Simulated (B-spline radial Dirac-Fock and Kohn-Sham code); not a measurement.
Ionisation of each subshell: Es⁷⁴⁺

System: the Es⁷⁴⁺ ion, [Ar] 3d7; nuclear rms radius 5.8505 fm (A = 252).

Level of theory: relaxed Dirac-Fock hole states (ΔSCF) with Breit and QED corrections and a finite nucleus; a radial atomic solver. Electron correlation is not included. Energies are counted from the vacuum level.

All terms are in eV, carry their sign (relaxation lowers the binding energy) and add up to the binding energy; ⟨r⟩ is the mean radius of the orbital in the initial state.

```csv
subshell,−ε (Koopmans),relaxation,Gaunt,retardation,self-energy,vacuum polarisation,binding energy,⟨r⟩ (bohr)
1s,145162.6,-56.51,-685.13,65.87,-464.22,129.84,144152.4,0.012
2s,32539.2,-17.90,-88.19,6.99,-81.02,22.12,32381.2,0.050
2p1/2,31659.1,-22.87,-145.28,12.13,-10.81,3.51,31495.8,0.040
2p3/2,26054.6,-16.99,-87.81,21.52,-8.06,-0.53,25962.7,0.051
3s,12142.0,-2.69,-21.28,2.02,-20.48,5.62,12105.2,0.128
3p1/2,11762.6,-3.45,-33.78,2.67,-3.55,1.04,11725.5,0.119
3p3/2,10338.4,-2.35,-20.60,5.41,-2.66,-0.14,10318.1,0.137
3d,9654.4,-3.25,-12.94,2.01,0.35,-0.15,9640.4,0.122
```

For the deepest level, K (1s), the Breit terms make up -0.430 % of the binding energy, QED -0.232 % and orbital relaxation -0.039 %.

Spin-orbit splittings: 2p 5533.1 eV, 3p 1407.4 eV.

Going to the tabulated ground configuration of the next ion removes an electron from M4,5 (3d), computed at 9640.4 eV. NIST lists 9530 ± 90 eV as the ionisation energy of this species (theoretical), -110.40 eV from the computed value. Where a p, d or f shell is open in either ion the computed value averages over both j values and all terms, while the table refers to the lowest levels; that difference holds spin-orbit splitting (largest in heavy or highly charged ions), term energies where several electrons share open shells, and correlation, and it can reach 10 % or more.
